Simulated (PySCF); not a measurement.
Si(OSiH3)(H)(F)(Me) (CH₇FOSi₂), SMILES C[SiH](F)O[SiH3]. Atoms are numbered in the order given.

```xyz
12

Si    -0.7188    -0.7998     0.0417
C     -2.1040     0.2574     0.6717
F     -0.8186    -0.8494    -1.5804
O      0.7445    -0.1621     0.4404
Si     1.8270     1.0726     0.1963
H     -0.7584    -2.1989     0.5317
H     -2.0366     1.2735     0.2526
H     -3.0803    -0.1652     0.3888
H     -2.0673     0.3348     1.7693
H      1.1008     2.3627    -0.0129
H      2.6884     1.1830     1.4067
H      2.6737     0.7882    -0.9978
```

Coordinates come from a PBE0-D3(BJ)/def2-SVP optimisation. Other conformers were not sampled.

Calculation: PySCF with r2SCAN/def2-TZVP.

ESP charges are fitted to the potential on shells at 1.4 to 2.0 van der Waals radii. Atomic charges (e):

```
atom  ESP fit  Mulliken    IAO  meta-Löwdin
----  -------  --------  -----  -----------
Si1      0.90      0.69   1.44         1.29
C2      -0.77     -0.49  -0.80        -0.65
F3      -0.32     -0.34  -0.54        -0.51
O4      -0.41     -0.43  -0.88        -0.83
Si5      0.36      0.36   0.89         0.76
H6      -0.16     -0.06  -0.17        -0.14
H7       0.21      0.14   0.17         0.14
H8       0.20      0.13   0.17         0.14
H9       0.19      0.13   0.17         0.14
H10     -0.07     -0.05  -0.15        -0.12
H11     -0.07     -0.05  -0.14        -0.11
H12     -0.06     -0.04  -0.14        -0.11
```

Computed Mayer and Wiberg (Löwdin basis) orders of the bonds:
```csv
bond,Mayer,Wiberg
Si1–C2,1.01,1.23
Si1–F3,1.07,1.67
Si1–O4,1.14,1.57
O4–Si5,1.13,1.57
Si1–H6,0.95,0.91
C2–H7,0.94,0.89
C2–H8,0.94,0.90
C2–H9,0.94,0.90
Si5–H10,0.94,0.96
Si5–H11,0.95,0.97
Si5–H12,0.94,0.97
```
